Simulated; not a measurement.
Nudged elastic band run: BClFH₃O

Input file:

```yaml
crystal:
  periodic: [false, false, false]
  atoms:
    - { symbol: B, position_ang: [-0.098204, -0.57634, -0.046419] }
    - { symbol: O, position_ang: [-0.43149, 0.258272, 0.9717] }
    - { symbol: H, position_ang: [-1.164312, -0.075356, 1.502766] }
    - { symbol: F, position_ang: [0.903896, -0.188994, -0.828759] }
    - { symbol: H, position_ang: [-0.666353, -1.618773, -0.251473] }
    - { symbol: Cl, position_ang: [0.565603, 3.118633, 2.066325] }
    - { symbol: H, position_ang: [0.24366, 1.967258, 1.545362] }
basis:
  gaussian: { orbitals: cc-pVDZ }
hamiltonian:
  xc: pbe0
neb:
  order_check: false
  images: 7
  f_tol: 0.05
  max_iterations: 60
  final_atoms:
    - { symbol: B, position_ang: [-0.0998272, 0.38376225, 0.00096352] }
    - { symbol: O, position_ang: [-0.36135293, -0.03015088, 1.63806485] }
    - { symbol: H, position_ang: [-0.56733569, 0.82110945, 2.0655773] }
    - { symbol: F, position_ang: [1.24541436, 0.14043046, -0.10842759] }
    - { symbol: H, position_ang: [-0.85333991, -0.32108896, -0.61781233] }
    - { symbol: Cl, position_ang: [-0.53098164, 2.17293703, 0.01743303] }
    - { symbol: H, position_ang: [0.52022302, -0.28229936, 1.96370322] }
  initial_path:
    images:
      - { positions_ang: [[-0.098204, -0.57634, -0.046419], [-0.43149, 0.258272, 0.9717], [-1.164312, -0.075356, 1.502766], [0.903896, -0.188994, -0.828759], [-0.666353, -1.618773, -0.251473], [0.565603, 3.118633, 2.066325], [0.24366, 1.967258, 1.545362]] }
      - { positions_ang: [[-0.05390198, -0.45164555, -0.01799727], [-0.35932405, 0.22358855, 1.17929282], [-1.14669034, -0.08506538, 1.63932903], [1.00188851, -0.18217043, -0.73085873], [-0.71676628, -1.24782423, -0.3513411], [0.45833331, 2.84707106, 1.68121698], [0.16926083, 1.78074598, 1.55986027]] }
      - { positions_ang: [[-0.00959996, -0.3269511, 0.01042446], [-0.28715811, 0.1889051, 1.38688564], [-1.12906868, -0.09477476, 1.77589206], [1.09988103, -0.17534686, -0.63295846], [-0.76717956, -0.87687546, -0.4512092], [0.35106362, 2.57550912, 1.29610896], [0.09486167, 1.59423396, 1.57435854]] }
      - { positions_ang: [[0.03470206, -0.20225666, 0.03884618], [-0.21499216, 0.15422165, 1.59447847], [-1.11144701, -0.10448414, 1.91245509], [1.19787354, -0.16852329, -0.53505818], [-0.81759284, -0.50592669, -0.5510773], [0.24379392, 2.30394718, 0.91100094], [0.0204625, 1.40772194, 1.58885681]] }
      - { positions_ang: [[0.07900407, -0.07756221, 0.06726791], [-0.14282621, 0.1195382, 1.80207129], [-1.09382535, -0.11419353, 2.04901812], [1.29586605, -0.16169971, -0.43715791], [-0.86800613, -0.13497792, -0.6509454], [0.13652423, 2.03238524, 0.52589292], [-0.05393667, 1.22120992, 1.60335508]] }
      - { positions_ang: [[0.03429625, 0.03776891, 0.05069181], [-0.19745789, 0.08211593, 1.76106968], [-0.96220294, 0.11963222, 2.05315792], [1.28325313, -0.08616717, -0.35497533], [-0.86433957, -0.18150568, -0.64266214], [-0.03035224, 2.06752319, 0.39877794], [0.08960325, 0.8453326, 1.69344211]] }
      - { positions_ang: [[-0.01041156, 0.15310002, 0.03411572], [-0.25208957, 0.04469366, 1.72006807], [-0.83058052, 0.35345796, 2.05729771], [1.27064021, -0.01063462, -0.27279275], [-0.86067302, -0.22803344, -0.63437887], [-0.19722871, 2.10266114, 0.27166297], [0.23314317, 0.46945528, 1.78352915]] }
      - { positions_ang: [[-0.05511938, 0.26843113, 0.01753962], [-0.30672125, 0.00727139, 1.67906646], [-0.69895811, 0.58728371, 2.06143751], [1.25802729, 0.06489792, -0.19061017], [-0.85700646, -0.2745612, -0.6260956], [-0.36410517, 2.13779909, 0.144548], [0.3766831, 0.09357796, 1.87361618]] }
      - { positions_ang: [[-0.0998272, 0.38376225, 0.00096352], [-0.36135293, -0.03015088, 1.63806485], [-0.56733569, 0.82110945, 2.0655773], [1.24541436, 0.14043046, -0.10842759], [-0.85333991, -0.32108896, -0.61781233], [-0.53098164, 2.17293703, 0.01743303], [0.52022302, -0.28229936, 1.96370322]] }
```

Run as:

```bash
$ dft run input.yaml --threads 1 --pin off --max-ram 2048MiB --backend cpu --events-out ev --progress --plain --runs-dir out
```

Output, in part (warnings, iteration lines, the closing report on the highest movable image, with atoms numbered from 0):

```
NEB end point (image 0): max|allowed force component| = 8.814e-3 eV/Å (the criterion of neb.relax_end_points is 1.000e-2)
NEB end point (image 8): max|allowed force component| = 1.374e-2 eV/Å (the criterion of neb.relax_end_points is 1.000e-2)
NEB iter   1: max|band force component| = 4.980e1 eV/Å  barrier→ = 9.7618 eV  barrier← = 9.5624 eV  Δτ_max = 0.2000 Å  (223 SCF iters)
NEB iter   2: max|band force component| = 7.039e0 eV/Å  barrier→ = 1.1821 eV  barrier← = 0.9827 eV  Δτ_max = 0.1982 Å  (229 SCF iters)
NEB iter   3: max|band force component| = 4.283e0 eV/Å  barrier→ = 1.1182 eV  barrier← = 0.9188 eV  Δτ_max = 0.1950 Å  (213 SCF iters)
NEB iter   4: max|band force component| = 1.075e0 eV/Å  barrier→ = 1.0189 eV  barrier← = 0.8195 eV  Δτ_max = 0.1067 Å  (211 SCF iters)
NEB iter   5: max|band force component| = 8.744e-1 eV/Å  barrier→ = 0.9182 eV  barrier← = 0.7188 eV  Δτ_max = 0.1104 Å  (203 SCF iters)
NEB iter   6: max|band force component| = 1.101e0 eV/Å  barrier→ = 0.8363 eV  barrier← = 0.6369 eV  Δτ_max = 0.0552 Å  (206 SCF iters)
NEB iter   7: max|band force component| = 1.030e0 eV/Å  barrier→ = 0.7737 eV  barrier← = 0.5743 eV  Δτ_max = 0.0548 Å  (207 SCF iters)
NEB iter   8: max|band force component| = 7.479e-1 eV/Å  barrier→ = 0.6856 eV  barrier← = 0.4862 eV  Δτ_max = 0.0554 Å  (199 SCF iters)
NEB iter   9: max|band force component| = 7.347e-1 eV/Å  barrier→ = 0.6430 eV  barrier← = 0.4436 eV  CI = image 4  Δτ_max = 0.1109 Å  (187 SCF iters)
NEB iter  10: max|band force component| = 6.806e-1 eV/Å  barrier→ = 0.8420 eV  barrier← = 0.6425 eV  CI = image 4  Δτ_max = 0.1112 Å  (206 SCF iters)
NEB iter  11: max|band force component| = 6.751e-1 eV/Å  barrier→ = 0.9149 eV  barrier← = 0.7155 eV  CI = image 4  Δτ_max = 0.0550 Å  (213 SCF iters)
NEB iter  12: max|band force component| = 3.404e-1 eV/Å  barrier→ = 0.8965 eV  barrier← = 0.6971 eV  CI = image 4  Δτ_max = 0.0386 Å  (200 SCF iters)
NEB iter  13: max|band force component| = 2.101e-1 eV/Å  barrier→ = 0.8918 eV  barrier← = 0.6924 eV  CI = image 4  Δτ_max = 0.0344 Å  (192 SCF iters)
NEB iter  14: max|band force component| = 4.745e-2 eV/Å  barrier→ = 0.8915 eV  barrier← = 0.6921 eV  CI = image 4  Δτ_max = 0.0000 Å  (365 SCF iters)
Total energy: -18004.37575962 eV, -661.6486053618 hartree
Atom 0 at     0.037776     0.046854     0.159982 Å, force    -0.020375    -0.006995     0.025081 eV/Å
Atom 1 at    -0.105602    -0.018373     1.642959 Å, force    -0.009016    -0.037537     0.010079 eV/Å
Atom 2 at    -1.024524    -0.205542     1.885261 Å, force     0.004576    -0.005932     0.007052 eV/Å
Atom 3 at     1.256498    -0.302355    -0.243765 Å, force     0.014064     0.023007    -0.008664 eV/Å
Atom 4 at    -0.936612    -0.135857    -0.516882 Å, force     0.000909     0.020003    -0.012730 eV/Å
Atom 5 at     0.118198     2.286763     0.472126 Å, force     0.013565     0.003569    -0.056641 eV/Å
Atom 6 at     0.007066     1.213211     1.559822 Å, force    -0.003724     0.003885     0.035823 eV/Å
Dipole moment:    -0.514796    -0.346011     0.413497 e Å
```

The run converged. A vibrational analysis at the climbing image gives one clearly imaginary mode, 919i cm⁻¹: a first-order saddle point. The orbitals stay closed-shell, which can raise the energy where a bond breaks towards radicals; this wasn't checked here.

Final band (atoms are numbered from 1 in the order of the input):

```tsv
image	path coordinate (Å)	energy (kJ/mol)	Cl6–H7 (Å)	B1–Cl6 (Å)	O2–H7 (Å)
0	0.00	0.0	1.30	4.31	1.92
1	0.83	1.5	1.30	4.09	1.92
2	1.65	6.0	1.30	3.67	1.97
3	2.48	17.0	1.31	3.05	1.92
4	3.30	86.0	1.53	2.26	1.24
5	4.01	26.0	2.25	1.87	0.98
6	4.71	22.2	2.67	1.84	0.97
7	5.42	20.9	2.99	1.84	0.97
8	6.12	19.2	3.30	1.84	0.97
```

Run time: 5 min on 1 thread of Arm Neoverse V1 (shared host), peak memory 0.16 GiB.
